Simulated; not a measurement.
Values are calculated unless marked as measured or tabulated.
Isoelectronic series with 75 electrons, each ion in its NIST ground configuration. Code: a radial shooting solver on a logarithmic mesh with Libxc functionals. Model: Dirac Kohn-Sham, PBEsol, spin-unpolarised, spherical densities, point nucleus; open shells are shared between the two j in proportion to 2j + 1. Total energies (hartree) and mean radii <r> (bohr):

[
 {"ion": "Am20+", "configuration": "[Xe] 4f14 5d7", "E (hartree)": "-30380.1164", "5d5/2": "0.7581", "5d3/2": "0.7396", "5p3/2": "0.6940", "5p1/2": "0.6282"},
 {"ion": "Cf23+", "configuration": "[Xe] 4f14 5d7", "E (hartree)": "-32912.3797", "5d5/2": "0.7050", "5d3/2": "0.6871", "5p3/2": "0.6514", "5p1/2": "0.5865"},
 {"ion": "Md26+", "configuration": "[Xe] 4f14 5d7", "E (hartree)": "-35591.2227", "5d5/2": "0.6594", "5d3/2": "0.6421", "5p3/2": "0.6140", "5p1/2": "0.5493"},
 {"ion": "Rf29+", "configuration": "[Xe] 4f14 5d7", "E (hartree)": "-38427.4041", "5d5/2": "0.6199", "5d3/2": "0.6029", "5p3/2": "0.5807", "5p1/2": "0.5158"},
 {"ion": "Bh32+", "configuration": "[Xe] 4f14 5d7", "E (hartree)": "-41434.0971", "5d5/2": "0.5851", "5d3/2": "0.5684", "5p3/2": "0.5508", "5p1/2": "0.4854"},
 {"ion": "Ds35+", "configuration": "[Xe] 4f14 5d7", "E (hartree)": "-44627.7314", "5d5/2": "0.5543", "5d3/2": "0.5378", "5p3/2": "0.5239", "5p1/2": "0.4576"}
]

Cost: 6 timed runs behind this took 0.17 to 0.18 s of wall time each (median 0.17 s), on one thread (processor not recorded).
